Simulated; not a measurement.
Stepwise reaction of `C[SiH2][SiH2]F` with hydrogen fluoride, as a gas-phase model of exchange steps in deposition or etching. ΔE in kJ/mol.

Gas-phase electronic energies from the program, PBE0-D4/def2-TZVP geometries. CCSD(T)/CBS is the MP2 limit (def2-TZVPP, def2-QZVPP) plus CCSD(T) − MP2 in def2-TZVPP, frozen cores. This one scheme is used for every species. DFT in def2-TZVPP. B3LYP here is the variant with VWN-RPA as its local correlation; programs differ in this. One conformer a species, not always the lowest.

```json
{"step": "1", "reaction": "`C[SiH2][SiH2]F` + H–F → `C[SiH](F)[SiH2]F` + H₂", "PBE-D4": "-101.2", "B3LYP-D4": "-111.2", "ωB97M-V": "-109.9", "CCSD(T)/CBS": "-106.0"}
```

**Question.** Give the row of step 2, `C[SiH](F)[SiH2]F` + H–F → `C[SiH](F)[SiH](F)F` + H₂. (Estimate.)

**Answer.** The calculation gave: 
| step | reaction | PBE-D4 | B3LYP-D4 | ωB97M-V | CCSD(T)/CBS |
| --- | --- | --- | --- | --- | --- |
| 2 | `C[SiH](F)[SiH2]F` + H–F → `C[SiH](F)[SiH](F)F` + H₂ | -122.0 | -130.2 | -129.7 | -125.8 |

**Question.** By hand: ΔE of the 2 steps together at CCSD(T)/CBS.

**Answer.** (-106.0) + (-125.8) = -231.8 kJ/mol, or -115.9 kJ/mol a step.

In ΔE each step is lower than the one before. All are downhill at CCSD(T)/CBS. PBE-D4 differs from CCSD(T)/CBS by 3.8 to 4.8 kJ/mol a step. Only this route is followed, and other bonds may react first. Isolated molecules leave out the surface, adducts and barriers. Largest T1 diagnostic: 0.012.

Wall times of runs on species here (2 to 11 atoms): CCSD(T)/def2-QZVPP single point (2 runs), 0.15 to 0.75 s each on 2 threads; CCSD(T)/def2-TZVPP single point (5 runs), 0.1 s to 2.8 min each on 2 to 4 threads. They ran on various AMD EPYC, Arm Neoverse and Intel Xeon processors (where recorded). Some hosts were shared with other jobs. The program was a development build.
